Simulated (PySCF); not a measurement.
¹⁷O chemical shifts

- σ from GIAO-PBE0/pcSseg-1
- coordinates at the GFN2-xTB level
- code: PySCF 2.14.0 with density-fitted response routines
- one computed conformer, fast rotation and ring inversion assumed for equivalent nuclei, gas phase, non-relativistic

Shieldings were converted by a linear fit to measured shifts: ¹⁷O (scatter 10.7 ppm rms, 12.2 ppm with the 3 outliers that the fit left out vs liquid water, solution or neat liquid). A few per cent of atoms miss by over 2 rms, more outside the fitted compound classes.

(1) Give the ¹⁷O shifts of `Cc1c([SiH3])csc1S(=O)(=O)Cl`, `C=N/C(C=O)=C/C#CC`.

(2) Match the shifts 558.7, 520.7, 315.1, 251.5, 40.8 ppm to `CC(=O)c1cccnc1`, `C#C[C@H](CCF)C(=O)NC`, `CC(C)(C#N)c1cc1=O`, `C1=Cn2cccc2CO1`, `N#CC[C@@H]1CC=CC1=O`.

## Answers

(1) 
```json
{"compound": "Cc1c([SiH3])csc1S(=O)(=O)Cl", "environment": "S=O oxygen (×2)", "δ (ppm)": "237.5"}
{"compound": "C=N/C(C=O)=C/C#CC", "environment": "aldehyde oxygen", "δ (ppm)": "570.1"}
```

(2) 558.7: CC(=O)c1cccnc1 (ketone oxygen); 520.7: N#CC[C@@H]1CC=CC1=O (ketone oxygen); 315.1: C#C[C@H](CCF)C(=O)NC (amide-type carbonyl oxygen); 251.5: CC(C)(C#N)c1cc1=O (carbonyl oxygen); 40.8: C1=Cn2cccc2CO1 (ether oxygen).

In solution the two oxygens of a carboxylic acid give one averaged line by proton exchange, and hydrogen bonding shields acid and N–H amide carbonyl oxygens by tens of ppm; neither is in these numbers.

Cost: 7 timed runs behind this (PBE0/pcSseg-1 NMR shielding; inputs of 16 to 20 atoms) took 23 s to 3.4 min of wall time each (median 49 s), on one thread of various Arm Neoverse and Intel Xeon processors (where recorded). Some hosts were shared, so the times are rough.
